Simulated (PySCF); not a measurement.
## Cost of property runs on SMILES [H][Pt-](<-[C-]#[O+])(<-[C-]#[O+])<-[C-]#[O+], [C₃HO₃Pt]-

Cartesian coordinates in Å; atom numbers follow the order of the lines, from 1:
```xyz
8

Pt    0.031   -0.013    0.078
H     0.085   -0.021    1.755
C     1.919    0.006   -0.310
O     3.069    0.017   -0.446
C    -0.950    1.615   -0.236
O    -1.554    2.598   -0.338
C    -0.934   -1.649   -0.241
O    -1.527   -2.638   -0.347
```

Total charge -1.

Runs (PySCF with density-fitted X2C routines, SCF included, shared hosts):
| run | property | level | basis functions | hardware |
| --- | --- | --- | --- | --- |
| 1 | NMR shieldings | PBE0/pcJ-1 (dyall-v2z on Pt), spin–orbit X2C | 376 | 1 thread of an Intel Xeon Platinum 8488C, shared host |
| 2 | NMR shieldings | PBE0/pcJ-1 (dyall-v2z on Pt), non-relativistic | 376 | 1 thread of an Intel Xeon Platinum 8488C, shared host |
| 3 | NMR shieldings | PBE0/pcJ-1 (dyall-v2z on Pt), scalar X2C | 376 | 1 thread of an Intel Xeon Platinum 8488C, shared host |
| 4 | spin–spin couplings from atom 1 | PBE0/pcJ-1 (dyall-v2z on Pt), spin–orbit X2C | 376 | 1 thread of an Intel Xeon Platinum 8488C, shared host |
| 5 | spin–spin couplings from atom 1 | PBE0/pcJ-1 (dyall-v2z on Pt), non-relativistic | 376 | 1 thread of an Intel Xeon Platinum 8488C, shared host |

Q: Roughly how long does each take and how much memory does it need?

A: 
```csv
run,wall time,peak memory (GiB),scalar SCF cycles,cycles in spinor form
1,10 min,2.2,17,11
2,2.9 min,1.7,21,0
3,3.4 min,1.7,17,0
4,7.1 min,1.6,17,11
5,5.5 min,1.5,21,2
```

Times from shared hosts are rough. Couplings, EPR and core holes use the spinor form of the SCF at every level.
